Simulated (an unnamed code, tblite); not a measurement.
Group IV nanocrystal family: gap (eV) at several levels, gas phase, relaxed structures; the unnamed code, xTB through tblite. Core potentials for Sn in the def2 sets, no spin–orbit coupling. The structures are stationary points that may keep the symmetry of their start.

```
                           species    state            geometry  GFN1-xTB  GFN2-xTB  PBE-D4/def2-SVP  PBE-D4/def2-TZVP  PBE0-D4/def2-SVP  PBE0-D4/def2-TZVP
                            Sn9H16  singlet     PBE-D4/def2-SVP      2.45      1.76             3.79              3.72              5.44               5.36
                           Ge17H24  singlet  r2SCAN-D4/def2-SVP      3.04      4.06             4.23              4.16              5.83               5.74
                           Si39H44  singlet     PBE-D4/def2-SVP      2.34      2.55             3.21              3.05              4.73               4.56
                     Ge14H24, disc  singlet  r2SCAN-D4/def2-SVP      3.23      4.20             4.61              4.54              6.27               6.16
  Si8NH17, disc, 1 of the caps NH2  singlet     PBE-D4/def2-SVP      2.83      3.22             3.97              3.95              5.88               5.83
                           Si28H34  singlet  r2SCAN-D4/def2-SVP      2.46      2.69             3.54              3.38              5.10               4.93
C2H28Sn13, disc, 2 of the caps CH3  singlet     PBE-D4/def2-SVP      2.09      1.45             3.36              3.29              4.92               4.85
      Sn14H18Cl2, 2 of the caps Cl  singlet  r2SCAN-D4/def2-SVP      1.56      1.04             3.02              2.98              4.65               4.59
                           Sn24H30  singlet     PBE-D4/def2-SVP      1.23      0.80             2.72              2.68              4.17               4.12
                           Ge21H28  singlet  r2SCAN-D4/def2-SVP      2.72      3.66             3.77              3.71              5.35               5.27
```

Over the 10 species that have every level, the mean is 2.39 at GFN1-xTB, 2.54 at GFN2-xTB, 3.62 at PBE-D4/def2-SVP, 3.55 at PBE-D4/def2-TZVP, 5.23 at PBE0-D4/def2-SVP, 5.14 at PBE0-D4/def2-TZVP. Orbital gaps grow with the share of exact exchange and aren't one observable across functionals.

Timing: 184 timed runs behind this (inputs of 25 to 83 atoms), on 1 to 11 threads of AMD EPYC 7R13 or Intel Xeon Platinum 8375C, plus one NVIDIA H100 GPU for 93 of the runs. For example: PBE-D4/def2-SVP relaxation in the unnamed code (5 runs), 23 to 65 s each on 2 to 11 threads, plus one NVIDIA H100 GPU for 4 of the runs. Each time covers all that its run computed. The hosts and some GPUs were shared with other jobs. The unnamed code was a development build.
